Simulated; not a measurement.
Calculated with an electronic-structure code (gas phase, PBE0-D4/def2-TZVP geometries, no zero-point term in ΔE). CCSD(T)/CBS adds triple-zeta CCSD(T) − MP2 to the extrapolated MP2 energy (def2 sets, frozen cores). This one scheme is used for every species. DFT in def2-TZVPP. For Ga outer-core shells are correlated without core-valence functions, which leaves a few kJ/mol of doubt a bond. Scalar relativity is left out up to krypton.

Reaction (ligand exchange at a Ga–C bond): `C[CH](C)[GaH2]` + NH₃ → `[NH2][GaH2]` + `CCC`

| species | ωB97M-V energy (Eh) |
| --- | --- |
| `C[CH](C)[GaH2]` | -2044.42088 |
| NH₃ | -56.55141 |
| `[NH2][GaH2]` | -1981.90438 |
| `CCC` | -119.09967 |

(1) Work out ΔE.

Largest T1 diagnostic among the species: 0.014.

## Answers

(1) ΔE = (-1981.90438) + (-119.09967) − (-2044.42088) − (-56.55141) = -0.03176 Eh = -83.4 kJ/mol. CCSD(T)/CBS gives -81.8 kJ/mol.

At CCSD(T), def2-SVP lies −14.8 kJ/mol from the extrapolated value and def2-TZVPP −2.2 kJ/mol. In def2-TZVPP, CCSD(T) changes the Hartree–Fock value by +14.6 kJ/mol (the triples alone add +1.6 kJ/mol) and MP2 changes it by +15.1 kJ/mol. The D4 term adds +8.0 kJ/mol with B3LYP and +4.5 kJ/mol with PBE0; it sums over pairs of atoms, weighted by their polarisabilities, and B3LYP, whose exchange is more repulsive, gets the larger term.

B3LYP here is the variant with VWN-RPA as its local correlation; programs differ in this.

Wall times of runs on species here (4 to 13 atoms): CCSD(T)/def2-SVP single point (4 runs), 0.5 to 7.5 s each; PBE0-D4/def2-TZVP vibrational analysis (4 runs), 7.5 s to 2.5 min each. They ran on 2 to 4 threads of various AMD EPYC and Arm Neoverse processors (where recorded). Some hosts were shared, so the times are rough. The program was a development build.
